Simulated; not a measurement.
Species: Lu I. Configuration: [Xe] 4f14 6s2 6d1 (not the ground configuration).

Method: Dirac Kohn-Sham, BLYP, spin-unpolarised, spherical densities, finite nucleus; open shells fill j = l - 1/2 first; Fermi nuclear charge, rms radius 5.37 fm; computed with a radial shooting solver on a logarithmic mesh with Libxc functionals.

Energy parts (hartree):
total: -14579.9746
kinetic: 16247.6555
electron-nucleus: -36237.7507
Hartree: 5712.9349
exchange-correlation: -302.8143

Orbitals (lengths in bohr, moments of r in powers of bohr; r(90%) holds 90 % of the orbital's charge):
| orbital | occ. | eigenvalue (hartree) | <r> | r(90%) | <r^4> | small-component weight |
|---|---|---|---|---|---|---|
| 1s1/2 | 2 | -2320.942 | 0.01932 | 0.0351 | 7.075e-07 | 7.11e-02 |
| 2s1/2 | 2 | -395.0327 | 0.08124 | 0.127 | 0.0001076 | 1.60e-02 |
| 2p1/2 | 2 | -377.1357 | 0.06740 | 0.112 | 0.00006531 | 1.61e-02 |
| 2p3/2 | 4 | -336.0557 | 0.07501 | 0.122 | 0.00009200 | 1.46e-02 |
| 3s1/2 | 2 | -89.67278 | 0.2122 | 0.312 | 0.004026 | 5.21e-03 |
| 3p1/2 | 2 | -81.73908 | 0.2020 | 0.304 | 0.003580 | 5.16e-03 |
| 3p3/2 | 4 | -72.97773 | 0.2162 | 0.324 | 0.004618 | 4.75e-03 |
| 3d3/2 | 4 | -59.48132 | 0.1898 | 0.296 | 0.003187 | 4.63e-03 |
| 3d5/2 | 6 | -57.56819 | 0.1942 | 0.301 | 0.003445 | 4.52e-03 |
| 4s1/2 | 2 | -18.01031 | 0.4779 | 0.687 | 0.09711 | 1.69e-03 |
| 4p1/2 | 2 | -14.77792 | 0.4850 | 0.706 | 0.1077 | 1.61e-03 |
| 4p3/2 | 4 | -12.78315 | 0.5177 | 0.754 | 0.1397 | 1.45e-03 |
| 4d3/2 | 4 | -7.46304 | 0.5410 | 0.814 | 0.1890 | 1.26e-03 |
| 4d5/2 | 6 | -7.09896 | 0.5525 | 0.831 | 0.2057 | 1.22e-03 |
| 4f5/2 | 6 | -0.59308 | 0.7140 | 1.23 | 1.351 | 7.77e-04 |
| 4f7/2 | 8 | -0.53705 | 0.7296 | 1.26 | 1.531 | 7.56e-04 |
| 5s1/2 | 2 | -2.45044 | 1.170 | 1.69 | 3.554 | 3.47e-04 |
| 5p1/2 | 2 | -1.55408 | 1.310 | 1.93 | 5.988 | 2.75e-04 |
| 5p3/2 | 4 | -1.29813 | 1.422 | 2.10 | 8.367 | 2.35e-04 |
| 5d3/2 | 0 | -0.23899 | 2.343 | 3.75 | 87.36 | 8.69e-05 |
| 5d5/2 | 0 | -0.22300 | 2.427 | 3.89 | 100.9 | 8.09e-05 |
| 6s1/2 | 2 | -0.30027 | 3.289 | 4.80 | 228.8 | 4.56e-05 |
| 6p1/2 | 0 | -0.15441 | 4.192 | 6.23 | 653.0 | 2.81e-05 |
| 6p3/2 | 0 | -0.13342 | 4.541 | 6.76 | 904.5 | 2.44e-05 |
| 6d3/2 | 1 | -0.02094 | 10.91 | 16.4 | 30360 | 4.60e-06 |
| 6d5/2 | 0 | -0.02030 | 11.12 | 16.7 | 32500 | 4.46e-06 |
| 7s1/2 | 0 | -0.05138 | 9.108 | 13.1 | 12720 | 6.68e-06 |

The highest occupied level is 6d3/2 at -0.570 eV. The configuration is held as typed, so some empty levels lie below it. The density falls to 0.001 e/bohr^3 at r = 4.71 bohr.

Run time: the run behind this took 0.22 s (wall time) on one thread (processor not recorded).
